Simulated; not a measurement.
Consider the formal exchange of groups at the Si–B bond: `BC([SiH3])B[SiH3]` + `FC(F)[SiH3]` → `FC(F)[SiH2][SiH3]` + `BC(B)[SiH3]`.

Isolated molecules relaxed with PBE0-D4/def2-TZVP; ΔE leaves out vibrations. CCSD(T)/CBS adds triple-zeta CCSD(T) − MP2 to the extrapolated MP2 energy (def2 sets, frozen cores). DFT in def2-TZVPP. B3LYP here is the variant with VWN-RPA as its local correlation; programs differ in this. One conformer a species, not always the lowest.

Question: Is it downhill or uphill in electronic energy at CCSD(T)/CBS, and by how much? (An estimate is asked.)

Answer: the program gave: Downhill: ΔE = -0.20 eV.

Question: What do these levels give: PBE-D4, B3LYP-D4, ωB97X-V, B2PLYP, PBE, r2SCAN, B3LYP, HF/def2-TZVPP, MP2/def2-TZVPP, SCS-MP2/def2-TZVPP, MP2/def2-QZVPP, CCSD/CBS(def2)? (Best estimate.)

Answer: the program gave: PBE-D4 -0.21, B3LYP-D4 -0.21, ωB97X-V -0.22, B2PLYP -0.24, PBE -0.25, r2SCAN -0.23, B3LYP -0.28, HF/def2-TZVPP -0.30, MP2/def2-TZVPP -0.19, SCS-MP2/def2-TZVPP -0.20, MP2/def2-QZVPP -0.19, CCSD/CBS(def2) -0.21 eV.

Largest T1 diagnostic among the species: 0.013.

In def2-TZVPP, CCSD(T) changes the Hartree–Fock value by +0.10 eV (the triples alone add +0.02 eV) and MP2 changes it by +0.11 eV. The D4 term adds +0.06 eV with B3LYP and +0.03 eV with PBE0; it sums over pairs of atoms, weighted by their polarisabilities, and B3LYP, whose exchange is more repulsive, gets the larger term.

Wall-clock times of runs on species here (8 to 15 atoms): PBE-D4/def2-TZVPP single point (4 runs), 1.9 to 3.4 s each; B3LYP-D4/def2-TZVPP single point (4 runs), 2.7 to 7.5 s each; PBE0-D4/def2-TZVP relaxation (4 runs), 16 to 47 s each; CCSD(T)/def2-TZVPP single point (4 runs), 49 s to 15 min each. They ran on 2 to 4 threads of various AMD EPYC and Arm Neoverse processors. The hosts were shared, so the times are rough. The program was a development build.
